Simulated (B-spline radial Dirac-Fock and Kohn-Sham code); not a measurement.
Radiative decay of the K hole in Rn

System: the Rn atom, configuration [Xe] 4f14 5d10 6s2 6p6.

These are calculated numbers from a radial B-spline solver; the model is one-electron (LDA, Dirac) transition rates at Dirac-Fock energies.

```
line  multipole  energy (eV)  rate (s⁻¹)  share (%)  tabulated share (%)
K-L1         M1      80336.6    7.32e+13     0.0697                    –
K-L2         E1      81061.5    3.10e+16       29.6                 29.5
K-L3         E1      83780.4    5.13e+16       48.8                 48.6
K-M1         M1      93908.5    2.32e+13     0.0221                    –
K-M2         E1      94233.9    5.72e+15       5.44                 5.66
K-M3         E1      94854.8    1.12e+16       10.7                 11.0
K-M4         E2      95377.0    1.76e+14      0.167                    –
K-M5         E2      95505.0    2.08e+14      0.198                    –
K-N2         E1      97436.8    1.39e+15       1.33                 1.42
K-N3         E1      97594.1    2.78e+15       2.65                 2.83
K-N4         E2      97826.6    4.87e+13     0.0464                    –
K-N5         E2      97855.9    5.77e+13     0.0550                    –
K-O2         E1      98229.7    3.01e+14      0.286                    –
K-O3         E1      98262.2    5.93e+14      0.565                    –
K-P2         E1      98384.2    4.08e+13     0.0389                    –
K-P3         E1      98388.2    7.36e+13     0.0701                    –
```

The listed lines hold 100.0 % of the radiative rate. The radiative width is 69.1 eV in the length form and 70.7 eV in the velocity form; the two differ because the transition energies are not eigenvalue differences of the potential that gave the orbitals. Kα2/Kα1 is 0.605 and Kβ/Kα is 0.275; a single-potential model such as this gives Kβ/Kα some per cent low, since it omits exchange and overlap corrections. Tabulated shares: Scofield radiative rates as tabulated in xraylib 4.2.
